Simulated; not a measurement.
Reactions of CH₅NSZn (`C[S][Zn][NH2]`).

Computed with an electronic-structure code on PBE0-D4/def2-TZVP structures; ΔE is electronic, products minus reactants. CCSD(T)/CBS adds triple-zeta CCSD(T) − MP2 to the extrapolated MP2 energy (def2 sets, frozen cores). This one scheme is used for every species. DFT in def2-TZVPP. B3LYP here is the variant with VWN-RPA as its local correlation; programs differ in this. For Br, V outer-core shells are correlated without core-valence functions, which leaves a few kJ/mol of doubt a bond. Scalar relativity is left out up to krypton. Each species was taken in one conformer, which may not be the lowest.

| reaction | ωB97M-V (kcal/mol) | MP2/CBS(def2) (kcal/mol) | B2PLYP (kcal/mol) | B3LYP-D4 (kcal/mol) |
| --- | --- | --- | --- | --- |
| `C[S][Zn][NH2]` + `NB(O)O` → `C[S][Zn][OH]` + `NB(N)O` | 3.5 | 2.7 | 3.2 | 3.0 |
| `C[S][Zn][NH2]` + `C[CH2][Zn][F]` → `C[CH2][Zn][NH2]` + `C[S][Zn][F]` | 3.6 | 3.4 | 3.8 | 3.9 |
| `C[S][Zn][NH2]` + `CO[SiH](N)F` → `[NH2][Zn][NH2]` + `CO[SiH](F)SC` | 18.4 | 17.3 | 18.4 | 18.0 |
| `C[S][Zn][NH2]` + `[NH]=[V]([NH2])([NH2])[Cl]` → `C[S][Zn][Cl]` + `[NH]=[V]([NH2])([NH2])[NH2]` | -5.6 | 2.1 | -1.9 | -5.1 |
| `C[S][Zn][NH2]` + HBr → `C[S][Zn][Br]` + NH₃ | -32.7 | -32.9 | -32.0 | -32.4 |

Task: Give the CCSD(T)/CBS values in the same order. (Estimate.)

Result: Computed: 2.8, 3.2, 18.1, -6.1, -33.4 kcal/mol.

Largest T1 diagnostic: 0.032, for `[NH]=[V]([NH2])([NH2])[NH2]`, so its coupled-cluster energy is less sure.

Wall times of runs on species here (2 to 13 atoms): PBE0-D4/def2-TZVPP single point (16 runs), 0.46 to 9 s each on 2 to 4 threads, plus one NVIDIA H100 GPU for one of the runs; PBE0-D4/def2-TZVP vibrational analysis (14 runs), 3.5 s to 3.1 min each on 2 to 4 threads, plus one NVIDIA H100 GPU for one of the runs. They ran on various AMD EPYC, Arm Neoverse and Intel Xeon processors (where recorded). Some hosts and some GPUs were shared, so the times are rough. The program was a development build.
